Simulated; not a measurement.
Reactions of C2H7AlOSi (`C=[C]([AlH2])[SiH2]O`).

Computed with an electronic-structure code on PBE0-D4/def2-TZVP structures; ΔE is electronic, products minus reactants. CCSD(T)/CBS is the MP2 limit (def2-TZVPP, def2-QZVPP) plus CCSD(T) − MP2 in def2-TZVPP, frozen cores. This one scheme is used for every species. DFT in def2-TZVPP. Each species was taken in one conformer, which may not be the lowest. Close contacts that the SMILES don't draw, and that count in the energies: S···Al 2.50 Å in `[AlH2][CH](S)O[SiH3]`.

```
                                                                        reaction  MP2/CBS(def2) (kJ/mol)  B2PLYP (kJ/mol)  PBE0-D4 (kJ/mol)  PBE-D4 (kJ/mol)
          `C=[C]([AlH2])[SiH2]O` + `CC(N)=S` → `CC(=S)[NH][AlH2]` + `C=C[SiH2]O`                     -76              -77               -69              -70
                  `C=[C]([AlH2])[SiH2]O` + `FBS` → `O[SiH2]SBF` + `C=[CH][AlH2]`                     -54              -52               -53              -53
      `C=[C]([AlH2])[SiH2]O` + `[NH2][AlH2]` → `[AlH2][NH][AlH2]` + `C=C[SiH2]O`                     -82              -85               -78              -76
      `C=[C]([AlH2])[SiH2]O` + `F[SiH](F)F` → `F[Si](F)(F)[AlH2]` + `C=C[SiH2]O`                      39               27                18               12
                  `C=[C]([AlH2])[SiH2]O` + CH₃SH → `C=[C]([AlH2])SC` + `O[SiH3]`                      34               37                34               28
    `C=[C]([AlH2])[SiH2]O` + `[SiH3]OCS` → `[AlH2][CH](S)O[SiH3]` + `C=C[SiH2]O`                       4                5                -4              -11
`C=[C]([AlH2])[SiH2]O` + `C=C[SiH](O)O` → `C=C[SiH](O)O[SiH2]O` + `C=[CH][AlH2]`                    -115             -119              -109             -103
           `C=[C]([AlH2])[SiH2]O` + `O[SiH3]` → `[AlH2][O][SiH3]` + `C=C[SiH2]O`                    -147             -154              -140             -136
                    `C=[C]([AlH2])[SiH2]O` + `BN` → `BN[SiH2]O` + `C=[CH][AlH2]`                     -45              -48               -39              -35
                       `C=[C]([AlH2])[SiH2]O` + H₂O → `C=C(O)[SiH2]O` + `[AlH3]`                      95               75                75               70
```

Problem. Give the CCSD(T)/CBS values in the same order. (An estimate is asked.)

Solution. The calculation gave: -77, -52, -83, 28, 38, 2, -117, -148, -46, 87 kJ/mol.

Largest T1 diagnostic: 0.017, for `CC(=S)[NH][AlH2]`.

Wall-clock times of runs on species here (3 to 15 atoms): PBE-D4/def2-TZVPP single point (24 runs), 0.25 to 5.5 s each on 2 to 4 threads, plus one NVIDIA H100 GPU for one of the runs; CCSD(T)/def2-QZVPP single point (6 runs), 1.4 s to 3.1 min each on 2 to 4 threads; MP2/def2-QZVPP single point (18 runs), 4.2 to 40 s each on 2 to 4 threads, plus one NVIDIA H100 GPU for one of the runs; PBE0-D4/def2-TZVP vibrational analysis (21 runs), 0.8 s to 4 min each on 2 to 4 threads. They ran on various AMD EPYC, Arm Neoverse and Intel Xeon processors (where recorded). Some hosts and some GPUs were shared, so the times are rough. The program was a development build.
